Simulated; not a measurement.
C₄H₁₂Al₂Cl₂, singlet, geometry from GFN2-xTB (such geometries of metal compounds can be far from the true shape). Base run: B3LYP/STO-3G.

Here is a job for the program.
Input:
```yaml
crystal:
  periodic: [false, false, false]
  atoms:
    - {symbol: Al, position_ang: [1.59855021, -0.03057342, 0.00463973]}
    - {symbol: Al, position_ang: [-1.61336897, 0.00155528, 0.00472869]}
    - {symbol: Cl, position_ang: [0.00730989, 1.52778200, -0.00386661]}
    - {symbol: C, position_ang: [2.38994334, -0.03138009, 1.82767589]}
    - {symbol: H, position_ang: [3.01198163, -0.91511633, 2.00075804]}
    - {symbol: H, position_ang: [1.65590790, -0.00931276, 2.64193694]}
    - {symbol: H, position_ang: [3.04860191, 0.82815613, 1.98619874]}
    - {symbol: C, position_ang: [2.39136942, -0.04096536, -1.81766362]}
    - {symbol: H, position_ang: [3.03769748, -0.90968650, -1.97628823]}
    - {symbol: H, position_ang: [3.02606840, 0.83393915, -1.98983279]}
    - {symbol: H, position_ang: [1.65737695, -0.05205210, -2.63217812]}
    - {symbol: Cl, position_ang: [-0.02252944, -1.55679699, 0.01129102]}
    - {symbol: C, position_ang: [-2.40511627, 0.01706090, 1.82747850]}
    - {symbol: H, position_ang: [-3.05291727, -0.84874171, 1.99646093]}
    - {symbol: H, position_ang: [-3.03850518, 0.89483573, 1.98887797]}
    - {symbol: H, position_ang: [-1.67145784, 0.01452920, 2.64233703]}
    - {symbol: C, position_ang: [-2.41044237, -0.00295990, -1.81567932]}
    - {symbol: H, position_ang: [-3.06130128, -0.86906598, -1.97091707]}
    - {symbol: H, position_ang: [-1.68028514, -0.01779180, -2.63347751]}
    - {symbol: H, position_ang: [-3.04222996, 0.87439109, -1.98547169]}
basis:
  gaussian:
    orbitals: STO-3G
hamiltonian:
  xc: b3lyp
```

Variants of this job, named by their change:

```
change                                                            ΔE vs base (kcal/mol)
----------------------------------------------------------------  ---------------------
base                                                                              0.000
final_grid = 4, 8, 17                                                             0.001
lower_state_search = full                                                         0.000
fitting.mean_field = def2-universal-JKFIT                                           ___
nuclear_model = gaussian                                                            ___
point_charge = charge:1.0 position_ang:-3.6092, -5.6979, -0.4437                 -0.386
point_charge = charge:-1.0 position_ang:1.5553, -2.2186, 6.1828                  -0.234
lower_state_search = light                                                        0.000
fitting.mean_field = cc-pVTZ-JKFIT                                               -0.326
final_grid = 10, 20, 41                                                           0.002
point_charge = charge:0.5 position_ang:3.5421, -5.291, 2.2452                    -0.061
```

Question: Complete the blanks.

Answer: 
- fitting.mean_field = def2-universal-JKFIT, ΔE vs base (kcal/mol): -2.32
- nuclear_model = gaussian, ΔE vs base (kcal/mol): 0.460
